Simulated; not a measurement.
Problem. Coulomb parameter of the 3d shell of the nickel ion Ni2+ in the model configuration [Ar] 3d6.5 4p1.5, as a second difference U = [E(n + 0.5) + E(n - 0.5) - 2 E(n)] / (0.5)^2 with all orbitals relaxed. "Bare": the charge of the atom changes with n. "Screened": the 4p shell takes up the change at fixed total charge, which measures U(3d,3d) + U(4p,4p) - 2 U(3d,4p). Calculated with a radial shooting solver on a logarithmic mesh with Libxc functionals: scalar-relativistic Kohn-Sham, r2SCAN, spin-unpolarised, spherical densities, finite nucleus; meta-GGA in the generalised Kohn-Sham scheme; Fermi nuclear charge, rms radius 3.7757 fm. Estimate both.

Solution. U(bare) = 19.050 eV, U(screened by 4p) = 6.335 eV, against the Slater integral F0(3d,3d) = 28.595 eV with frozen orbitals.

Timing: 5 timed runs behind this took 0.06 to 0.08 s of wall time each (median 0.07 s), on one thread (processor not recorded).
